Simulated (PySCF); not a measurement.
Isomers of C6H8N2.

All values: wB97X-D/def2-SVPD (PySCF) at GFN2-xTB geometries, gas phase, one conformer each. Core orbitals are frozen in the response; Δα² is half the sum of the squared differences of the principal polarisabilities.

Question: Rank by mean static polarisability, highest first.
A. `[CH:1]#[C:2][CH2:3][N:4]1[CH2:5][CH2:6][CH:7]=[N:8]1` with C2–C3–N4–C5 56°
B. `[CH2:1]=[CH:2]/[N:3]=[CH:4]/[C:5]#[C:6][CH2:7][NH2:8]` with C1–C2–N3–C4 180°, C6–C7–N8–H 59° and -59°
C. `[NH2:1][NH:2][c:3]1[cH:4][cH:5][cH:6][cH:7][cH:8]1` with H–N1–N2–C3 77° and -43°, N1–N2–C3–C4 -21° (phenylhydrazine)
D. `[CH2:1]=[CH:2]/[N:3]=[CH:4]\[C@H:5]([CH3:6])[C:7]#[N:8]` with C1–C2–N3–C4 -56°, N3–C4–C5–C6 -139°

Answer: B (15.64 Å³), C (12.88 Å³), D (12.26 Å³), A (11.99 Å³).

Question: Rank by HOMO energy, highest first.
A. `[CH3:1][NH:2][c:3]1[cH:4][cH:5][cH:6][n:7][cH:8]1` with C1–N2–C3–C4 16°
B. `[CH2:1]=[CH:2]/[N:3]=[CH:4]\[C@H:5]([CH3:6])[C:7]#[N:8]` with C1–C2–N3–C4 -56°, N3–C4–C5–C6 -139°
C. `[CH2:1]=[CH:2]/[N:3]=[CH:4]/[C:5]#[C:6][CH2:7][NH2:8]` with C1–C2–N3–C4 180°, C6–C7–N8–H 59° and -59°

Answer: A (-7.74 eV), C (-8.56 eV), B (-8.80 eV).

All values together:

| SMILES | μ (D) | HOMO (eV) | LUMO (eV) | α (Å³) | Δα (Å³) |
| --- | --- | --- | --- | --- | --- |
| C#CCN1CCC=N1 | 2.14 | -7.77 | 2.02 | 11.99 | 3.52 |
| CNc1cccnc1 | 3.56 | -7.74 | 1.22 | 12.70 | 7.90 |
| NNc1ccccc1 | 0.64 | -7.70 | 1.55 | 12.88 | 7.76 |
| C=C/N=C/C#CCN | 1.32 | -8.56 | -0.14 | 15.64 | 16.17 |
| C=C/N=C\[C@H](C)C#N | 3.76 | -8.80 | 0.41 | 12.26 | 4.40 |

Conformers: `[CH:1]#[C:2][CH2:3][N:4]1[CH2:5][CH2:6][CH:7]=[N:8]1` with C2–C3–N4–C5 56°; `[CH3:1][NH:2][c:3]1[cH:4][cH:5][cH:6][n:7][cH:8]1` with C1–N2–C3–C4 16°; `[NH2:1][NH:2][c:3]1[cH:4][cH:5][cH:6][cH:7][cH:8]1` with H–N1–N2–C3 77° and -43°, N1–N2–C3–C4 -21°; `[CH2:1]=[CH:2]/[N:3]=[CH:4]/[C:5]#[C:6][CH2:7][NH2:8]` with C1–C2–N3–C4 180°, C6–C7–N8–H 59° and -59°; `[CH2:1]=[CH:2]/[N:3]=[CH:4]\[C@H:5]([CH3:6])[C:7]#[N:8]` with C1–C2–N3–C4 -56°, N3–C4–C5–C6 -139°.

Cost: 5 timed runs behind this (TDDFT wB97X-D/def2-SVPD; inputs of 16 atoms) took 33 s to 1.9 min of wall time each (median 55 s), on one thread of Arm Neoverse V1 (where recorded). Some hosts were shared, so the times are rough.
